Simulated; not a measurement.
The numbers below are computed, except where a source is named.
Species: Ni V. Configuration: [Ar] 3d4 4p2 (not the ground configuration). Code: a radial shooting solver on a logarithmic mesh with Libxc functionals. Model: non-relativistic Kohn-Sham, PBEsol, spin-polarised, spherical densities, point nucleus; open shells are filled with parallel spins first.

Unscreened Slater integrals over Kohn-Sham orbitals (hartree). They are taken over the spin-up orbitals. Empty in this configuration: 4s.

F0(4p,4p): 0.44782
F2(4p,4p): 0.24008
F0(4p,3d): 0.56965
F2(4p,3d): 0.14387
G1(4p,3d): 0.050384
G3(4p,3d): 0.047766
F0(4p,3p): 0.57218
F2(4p,3p): 0.13902
G0(4p,3p): 0.036645
G2(4p,3p): 0.043563
F0(4p,3s): 0.57319
G1(4p,3s): 0.041021
F0(4p,4s): 0.46668
G1(4p,4s): 0.31908
F0(3d,3d): 1.1960
F2(3d,3d): 0.57907
F4(3d,3d): 0.36571
F0(3d,3p): 1.2052
F2(3d,3p): 0.58449
G1(3d,3p): 0.70725
G3(3d,3p): 0.44024
F0(3d,3s): 1.2164
G2(3d,3s): 0.54107
F0(3d,4s): 0.61298
G2(3d,4s): 0.060696
F0(3p,3p): 1.2257
F2(3p,3p): 0.61766
F0(3p,3s): 1.2364
G1(3p,3s): 0.81997
F0(3p,4s): 0.61595
G1(3p,4s): 0.049944
F0(3s,3s): 1.2485
F0(3s,4s): 0.61736
G0(3s,4s): 0.036917
F0(4s,4s): 0.48894

Derived for the open shells (J is the average intra-shell exchange parameter used in DFT+U). 3d: Racah B = F2/49 - 5 F4/441 = 0.007671 hartree, C = 35 F4/441 = 0.02902 hartree, C/B = 3.78, F4/F2 = 0.632, J = (F2 + F4)/14 = 0.06748 hartree. 4p: J = F2/5 = 0.04802 hartree; in LS coupling 1D lies 6 F2/25 = 0.05762 hartree above 3P.

Run time: the run behind this took 0.19 s (wall time) on one thread (processor not recorded).
